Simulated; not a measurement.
`O=C1C[SiH]1[SiH3]` + silanol → `O=C1C[SiH]1[SiH2]O` + SiH₄  (formal exchange of groups at the Si–Si bond)

Computed with an electronic-structure code on PBE0-D4/def2-TZVP structures; ΔE is electronic, products minus reactants. CBS: MP2 limit from def2 TZ/QZ plus the TZ coupled-cluster correction, frozen cores. This one scheme is used for every species. Functionals use def2-TZVPP. One conformer a species, not always the lowest.

| level | ΔE (kJ/mol) | difference from CCSD(T)/CBS |
| --- | --- | --- |
| PBE0-D4 | 4.5 | -1.0 |
| ωB97X-V | 4.3 | -1.2 |
| ωB97M-V | 4.4 | -1.1 |
| B2PLYP | 5.1 | -0.4 |
| PBE | 4.3 | -1.2 |
| PBE0 | 5.4 | -0.1 |
| HF/def2-TZVPP | 6.2 | 0.7 |
| MP2/def2-TZVPP | 5.9 | 0.4 |
| SCS-MP2/def2-TZVPP | 5.9 | 0.4 |
| CCSD/def2-TZVPP | 5.4 | -0.1 |
| CCSD(T)/def2-TZVPP | 5.1 | -0.4 |
| HF/def2-QZVPP | 6.5 | 1.0 |
| MP2/def2-QZVPP | 6.3 | 0.8 |
| HF/CBS(def2) | 6.5 | 1.0 |
| MP2/CBS(def2) | 6.4 | 0.9 |
| CCSD/CBS(def2) | 5.9 | 0.4 |
| CCSD(T)/CBS | 5.5 | 0 |

Largest T1 diagnostic among the species: 0.017.

CCSD(T)/CBS has its own doubt, a few kJ/mol and more with outer-core shells, so smaller differences from it don't rank the levels.

Wall times of runs on species here (5 to 12 atoms): PBE0-D4/def2-TZVPP single point (4 runs), 0.45 to 3.8 s each; CCSD(T)/def2-TZVPP single point (4 runs), 1 s to 4.5 min each. They ran on 2 to 4 threads of Arm Neoverse V2 (where recorded). Some hosts were shared with other jobs. The program was a development build.
